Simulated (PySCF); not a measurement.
Species: C7H15GaO.
SMILES: `C1CC[O+]([GaH2-][CH]2CC2)C1`

The closed-shell ground state was solved at several levels (PySCF, density fitting, gas phase). Geometry: PBE0-D3(BJ)/def2-SVP, one conformer, isolated molecule. The calculation is non-relativistic and has no spin–orbit coupling, an omission that weighs most on gallium.

```
           level  basis functions  HOMO (eV)  LUMO (eV)  gap (eV)  dipole (D)
   PBE0/pcSseg-1              252      -6.97       0.51      7.48        4.35
wB97X-D/pcSseg-1              252      -8.81       2.23     11.04        4.42
```

Q: Estimate the row for CAM-B3LYP/def2-SVPD, a basis of 321 functions; the other rows only guide the guess.

A: HOMO -8.28 eV, LUMO 0.97 eV, gap 9.25 eV, dipole 4.33 D.

Q: Over all these levels, which gives the widest orbital gap and which the narrowest?

A: wB97X-D/pcSseg-1 (range-separated hybrid) has the widest, 11.04 eV, and PBE0/pcSseg-1 (global hybrid, 25 % exact exchange) the narrowest, 7.48 eV. The two share the basis. From the narrowest to the widest the HOMO moves by -1.84 eV and the LUMO by +1.72 eV.

Q: How far do the dipole and the HOMO energy spread over the levels?

A: The dipole runs from 4.33 to 4.42 D (mean 4.37 D) and the HOMO from -8.81 to -6.97 eV.

Wall-clock times with 24 atoms in the input: PBE0/pcSseg-1 NMR shielding, 54 s; wB97X-D/pcSseg-1 NMR shielding, 75 s; TDDFT CAM-B3LYP/def2-SVPD, 12 min. They ran on one thread of Arm Neoverse V2. The times give a sense of scale, and aren't a controlled comparison. The hosts were shared, so the times are rough.
